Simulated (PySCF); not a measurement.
# Working out the ionisation energy of Ac⁺

Ac⁺ [Rn] 7s2 (1S) → Ac²⁺ [Rn] 7s1 (2S). All numbers are calculated (PySCF 2.14, the spin-free X2C one-electron Hamiltonian (Gaussian nucleus), in cc-pVDZ-X2C (9s8p6d4f1g, 100 functions)). Frozen: [Kr] 4d10 4f14. Energies in hartree (1 hartree = 27.21139 eV):

```tsv
part	Ac⁺ (lower)	Ac²⁺ (upper)
UHF	-25701.178548	-25700.791429
MP2 opposite-spin	-0.322214	-0.292710
MP2 same-spin	-0.175387	-0.164409
```

What does Hartree-Fock give?

(-25700.791429) − (-25701.178548) = 0.387119 hartree = 10.534 eV.

What do MP2 and SCS-MP2 (6/5 opposite-spin, 1/3 same-spin) give?

The opposite-spin parts differ by 0.803 eV and the same-spin parts by 0.299 eV. MP2: 10.534 + (0.803) + (0.299) = 11.636 eV. SCS-MP2: 10.534 + 1.2 × (0.803) + (0.299)/3 = 11.597 eV.

A first-order spin-orbit estimate adds 0.000 eV to MP2 (valence and next inner shell), giving 11.636 eV against 11.75 ± 0.03 eV (semi-empirical (NIST evaluation); NIST Atomic Spectra Database, ionization energies).

A double-zeta basis recovers only part of the correlation energy.

What remains against the reference includes basis incompleteness, the frozen core and correlation beyond second order.
